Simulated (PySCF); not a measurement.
**Bonding in Mo(C5H4Me)2F2**

Compound: Mo(C5H4Me)2F2, C12H14F2Mo (singlet state).
Geometry (PBE0-D3(BJ)/def2-SVP, Å), atoms numbered from 1 in this order:
```
atom  x, y, z in Å
Mo1   -0.1253   -0.4015   -0.0517
C2     0.4056   -0.0800    2.2859
C3     1.7597    0.3062    2.7575
C4    -0.6141    0.8080    1.8353
C5    -1.7315    0.0037    1.4308
C6    -1.3746   -1.3813    1.5424
C7    -0.0523   -1.3977    2.0697
H8     2.1772   -0.4574    3.4277
H9     1.7344    1.2711    3.2824
H10    2.4143    0.4015    1.8744
H11   -0.5832    1.8936    1.9052
H12   -2.7208    0.3832    1.1995
H13   -2.0123   -2.2455    1.3718
H14    0.5596   -2.2897    2.1889
C15    0.1851    0.5906   -2.2404
C16    1.4837    1.1540   -2.6893
C17   -0.2161   -0.7590   -2.3562
C18   -1.4890   -0.9519   -1.7440
C19   -1.8667    0.3303   -1.2256
C20   -0.8111    1.2683   -1.4836
H21    1.4004    2.2315   -2.8861
H22    1.8403    0.6484   -3.5970
H23    2.2193    0.9963   -1.8823
H24    0.4062   -1.5524   -2.7655
H25   -2.0885   -1.8586   -1.7721
H26   -2.8412    0.5824   -0.8216
H27   -0.8111    2.3302   -1.2454
F28    1.7536    0.2040   -0.0543
F29    0.8788   -2.0705   -0.3258
```

Bond orders from the PBE0/pcSseg-1 (def2-TZVP on Mo) density (PySCF). Geometry: PBE0-D3(BJ)/def2-SVP; no solvent, vibrations or thermal averaging. Atoms past krypton carry effective core potentials; spin–orbit coupling is left out.

Q: Set the Mayer orders of the bonds between heavy atoms beside their lengths.

A: 
| bond | length (Å) | Mayer order |
| --- | --- | --- |
| Mo1–C2 | 2.419 | 0.346 |
| Mo1–C4 | 2.294 | 0.502 |
| Mo1–C5 | 2.223 | 0.587 |
| Mo1–C6 | 2.250 | 0.536 |
| Mo1–C7 | 2.345 | 0.428 |
| Mo1–C15 | 2.423 | 0.340 |
| Mo1–C17 | 2.334 | 0.440 |
| Mo1–C18 | 2.242 | 0.540 |
| Mo1–C19 | 2.224 | 0.586 |
| Mo1–C20 | 2.304 | 0.494 |
| Mo1–F28 | 1.974 | 0.697 |
| Mo1–F29 | 1.967 | 0.771 |
| C2–C3 | 1.485 | 1.104 |
| C2–C4 | 1.425 | 1.128 |
| C2–C7 | 1.412 | 1.197 |
| C4–C5 | 1.435 | 1.082 |
| C5–C6 | 1.435 | 1.065 |
| C6–C7 | 1.424 | 1.146 |
| C15–C16 | 1.485 | 1.104 |
| C15–C17 | 1.413 | 1.192 |
| C15–C20 | 1.423 | 1.138 |
| C17–C18 | 1.426 | 1.138 |
| C18–C19 | 1.434 | 1.067 |
| C19–C20 | 1.436 | 1.081 |

By pair of heavy elements: C–Mo: lowest Mo1–C15 (0.340, 2.423 Å), highest Mo1–C5 and Mo1–C19 (0.587, 2.223 Å). F–Mo: lowest Mo1–F28 (0.697, 1.974 Å), highest Mo1–F29 (0.771, 1.967 Å). C–C: lowest C5–C6 and C18–C19 (1.065, 1.435 Å), highest C2–C7 (1.197, 1.412 Å); in 8 of the 66 pairs the longer bond (by over 0.003 Å) has the higher order (by 0.02 or more). Bonds named together lie within 0.004.

Q: And the bonds to hydrogen?

A: C–H: 0.89 to 1.00 (14 bonds).

Q: Sum the orders of all bonds at each heavy atom with more than one neighbour.

A: Mo1 6.267, C2 3.775, C3 3.882, C4 3.711, C5 3.718, C6 3.727, C7 3.757, C15 3.774, C16 3.881, C17 3.756, C18 3.726, C19 3.718, C20 3.711. Orders between atoms that aren't bonded are not in these sums.

For a closed shell the Mayer order of atoms A and B is Σ (PS)μν (PS)νμ over the basis functions μ on A and ν on B, with P the density and S the overlap matrix.

The run behind these numbers computed NMR shieldings as well. On an Intel Xeon 6975P-C with 2 threads, no GPU, shared host with 192 logical CPUs at a one-minute load of 49, this took 1.7 min wall, 3.8 min CPU (with the writing of density and orbital grids) and 3.2 GiB of memory at its peak.
